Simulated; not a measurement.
## Strength of the C–H bond: SiH(CH3)(OH)2 → SiH(CH2)(OH)2 + H

Species: SiH(CH3)(OH)2, singlet; SiH(CH2)(OH)2, doublet; H atom, doublet. 

Shapes, held fixed at every level: PBE0-D4/def2-TZVP. Flexible molecules stand in one conformer, not always the lowest. Programs: an electronic-structure code. Electronic energies: no zero-point or thermal term.

```csv
level,kind,ΔE (kJ/mol),less CCSD(T)/CBS estimate,core time (sum over the molecules)
HF/def2-TZVPP,Hartree–Fock,+343.0,-117.0,–
r2SCAN-D4/def2-TZVPP,meta-GGA,+439.4,-20.6,20 s
B3LYP-D4/def2-TZVPP,global hybrid,+451.6,-8.4,18 s
PBE0-D4/def2-TZVPP,global hybrid,+445.7,-14.3,12 s
wB97X-V/def2-TZVPP,range-separated hybrid,+457.1,-2.9,32 s
B2PLYP/def2-TZVPP,double hybrid,+451.0,-9.0,21 s
CCSD(T)/CBS estimate,coupled cluster or CI,+460.0,0.0,2.2 min
```

The highest level, CCSD(T)/CBS estimate, gives ΔE = +460.0 kJ/mol; the levels span +343.0 to +460.0. The column of differences is taken from that level and isn't an error. Hartree–Fock misses the correlation of the pair that is broken and comes out low. No measured value is set beside it here. Open shells run unrestricted unless RO is named. The CBS estimate extrapolates MP2 from def2-TZVPP and def2-QZVPP and adds CCSD(T) − MP2 in the triple-zeta set, cores frozen. Core time is wall time times threads, on shared x86 and Arm servers, and rough.

Cost: 19 of the runs behind this (inputs of 9 to 11 atoms) needed 1.9 s to 7 min of wall time each (median 5.5 s), on 2 to 4 threads of AMD EPYC 7R13 or Intel Xeon Platinum 8488C (where recorded), plus one NVIDIA H100 GPU for one of the runs. Some hosts and some GPUs were shared, and the program was a development build.
